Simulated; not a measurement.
A set of 12 reactions (substitution), with CCSD(T)/CBS values in kJ/mol:

| reaction | ΔE |
| --- | --- |
| `C/C(Cl)=C/CF` + HCl → `C/C(Cl)=C\Cl` + `CF` | 39.1 |
| `C=C=C(F)CC` + NH₃ → `C=C=C(N)F` + `CC` | 28.9 |
| `[CH3][SnH2][SiH2]N` + `[OH][Ga]([OH])[OH]` → `C[O][Ga]([OH])[OH]` + `N[SiH2][SnH3]` | 89.4 |
| `COCOC=O` + `O[SiH3]` → `O=CO[SiH3]` + `COCO` | 1.4 |
| `COCS` + H₂Se → `COC[SeH]` + H₂S | -2.7 |
| `C[O][Sb]([F])[F]` + `C1[SiH2][AsH]1` → `C[As]1C[SiH2]1` + `[OH][Sb]([F])[F]` | -64.2 |
| `C=CCF` + `BNCO` → `BNCOC=C` + `CF` | 31.2 |
| `C[O][Sn][NH2]` + `CNP` → `CN(C)P` + `[NH2][Sn][OH]` | -36.2 |
| `[CH3][Zn][CH2]O` + `OBO` → `OBOCO` + `[CH3][ZnH]` | 13.9 |
| `CC1OC[SiH2]1` + H₂S → `SC1OC[SiH2]1` + CH₄ | -3.8 |
| `C#[C][Al]([OH])[OH]` + `[SiH3]S` → `C#CS[SiH3]` + `[OH][AlH][OH]` | 103.1 |
| `C[O][Sn][NH2]` + `BCO` → `BCOC` + `[NH2][Sn][OH]` | -14.9 |

Program: an electronic-structure code. Geometries: PBE0-D4/def2-TZVP. ΔE: electronic, gas phase. CBS: MP2 limit from def2 TZ/QZ plus the TZ coupled-cluster correction, frozen cores. This one scheme is used for every species. Double bonds are as drawn, so ΔE can hold a change between cis and trans. DFT in def2-TZVPP. B3LYP here is the variant with VWN-RPA as its local correlation; programs differ in this. def2 core potentials past Kr. For As, Ga, Sb, Se, Sn outer-core shells are correlated without core-valence functions, which leaves a few kJ/mol of doubt a bond. Scalar relativity is left out up to krypton. One conformer a species, not always the lowest. Close contacts that the SMILES don't draw, and that count in the energies: O···B 1.68 Å in `BCO`.

Q: Give the mean, mean absolute and largest difference (level minus CCSD(T)/CBS, kJ/mol) for: PBE-D4, r2SCAN-D4, B3LYP-D4, ωB97X-V, PBE, r2SCAN, PBE0, SCS-MP2/def2-TZVPP, CCSD/def2-TZVPP, CCSD(T)/def2-TZVPP, SCS-MP2/def2-QZVPP, HF/CBS(def2), MP2/CBS(def2), CCSD/CBS(def2). (An estimate is asked.)

A: The calculation gave: 
| level | mean | mean absolute | largest |
| --- | --- | --- | --- |
| PBE-D4 | -4.0 | 6.5 | -19.7 |
| r2SCAN-D4 | -2.9 | 5.0 | -12.2 |
| B3LYP-D4 | -3.9 | 6.2 | -13.3 |
| ωB97X-V | -2.9 | 5.3 | -14.3 |
| PBE | -3.6 | 6.5 | -17.6 |
| r2SCAN | -2.8 | 5.0 | -13.3 |
| PBE0 | -3.1 | 4.6 | -14.5 |
| SCS-MP2/def2-TZVPP | -1.8 | 2.0 | -5.4 |
| CCSD/def2-TZVPP | -0.6 | 3.7 | -9.1 |
| CCSD(T)/def2-TZVPP | -0.8 | 2.5 | -7.2 |
| SCS-MP2/def2-QZVPP | -1.3 | 1.5 | -3.1 |
| HF/CBS(def2) | -3.9 | 13.1 | -35.9 |
| MP2/CBS(def2) | -0.6 | 4.2 | 10.0 |
| CCSD/CBS(def2) | 0.2 | 2.0 | -6.4 |

The largest T1 diagnostic in the set is 0.017, for `C[O][Sn][NH2]` (customary mark 0.02).

CCSD(T)/CBS is a level of theory with its own doubt, and the functionals carry their triple-zeta basis error, so these figures describe this set and don't rank the functionals.

Wall times of runs on species here (2 to 14 atoms): PBE-D4/def2-TZVPP single point (44 runs), 0.2 to 4 s each on 2 to 4 threads; B3LYP-D4/def2-TZVPP single point (44 runs), 0.25 to 7.5 s each on 2 to 4 threads; wB97X-V/def2-TZVPP single point (44 runs), 0.45 to 13 s each on 2 to 4 threads; CCSD(T)/def2-QZVPP single point (13 runs), 0.95 s to 4.8 min each on 2 to 4 threads, plus one NVIDIA H100 GPU for 5 of the runs; MP2/def2-QZVPP single point (29 runs), 4.1 to 48 s each on 2 to 4 threads, plus one NVIDIA H100 GPU for one of the runs; PBE0-D4/def2-TZVP vibrational analysis (31 runs), 1.5 s to 5.8 min each on 2 to 4 threads. They ran on various AMD EPYC, Arm Neoverse and Intel Xeon processors (where recorded). Some hosts and some GPUs were shared with other jobs. The program was a development build.
